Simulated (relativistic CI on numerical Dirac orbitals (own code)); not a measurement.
Calculated at this level of theory: Dirac-Coulomb-Breit CI, orbitals from a KLI potential per configuration, model QED, unscaled Slater integrals (own radial code, finite nucleus).

Configurations in the expansion (outside the closed core [Ne]): 3s2 3p6 3d6, 3s2 3p5 3d7, 3s2 3p4 3d8, 3s 3p6 3d7, 3p6 3d8, 3s 3p5 3d8, 3s2 3p6 3d5 4s, 3s2 3p6 3d5 4p, 3s2 3p4 3d7 4s, 3s2 3p6 3d5 4d, 3s2 3p5 3d6 4s, 3s2 3p6 3d5 4f, 3s2 3p4 3d7 4p, 3s2 3p6 3d4 4s2, 3s2 3p5 3d6 4p, 3s2 3p4 3d7 4d, 3s2 3p6 3d4 4s 4p, 3s 3p5 3d7 4s, 3s2 3p6 3d5 5s, 3s2 3p5 3d5 4s2, 3s 3p6 3d6 4s, 3s2 3p6 3d5 5p, 3s2 3p6 3d5 5f, 3p6 3d7 4s, 3s 3p6 3d6 4p, 3s 3p6 3d5 4s2, 3p6 3d7 4p, 3s2 3p6 3d5 6s, 3p6 3d6 4s2. Levels of other configurations are missing.

At this charge energies of transitions that change n are usually good to better than 1 %, and those within a shell (Δn = 0) to a few per cent.

Outline of the computed level scheme of Hs LXXXV. Lowest level of each configuration: 3s2 3p6 3d6 3F_4 at 0.00 eV; 3s2 3p5 3d7 5G°_6 at 945.50 eV.

Some strong electric-dipole decays among the lowest 45 levels: 3s2 3p5 3d7 3D°_3 → 3s2 3p6 3d6 3F_4 (1.1e+13 s⁻¹); 3s2 3p5 3d7 3F°_4 → 3s2 3p6 3d6 3F_4 (8.7e+12 s⁻¹); 3s2 3p5 3d7 3P°_1 → 3s2 3p6 3d6 3P_2 (7.3e+12 s⁻¹); 3s2 3p5 3d7 3P°_2 → 3s2 3p6 3d6 3P_2 (4.7e+12 s⁻¹); 3s2 3p5 3d7 3P°_1 → 3s2 3p6 3d6 3P_0 (4.6e+12 s⁻¹); 3s2 3p5 3d7 1P°_1 → 3s2 3p6 3d6 3P_2 (3.9e+12 s⁻¹); 3s2 3p5 3d7 3D°_3 → 3s2 3p6 3d6 3P_2 (2.8e+12 s⁻¹); 3s2 3p5 3d7 3G°_5 → 3s2 3p6 3d6 3F_4 (1.6e+12 s⁻¹).

LS names give the leading component of a level, which can be under half, so a name can repeat, a term be missing and a line seem to break the LS rules.

Cost: the run behind this took 18 s of wall time on one thread (processor not recorded).
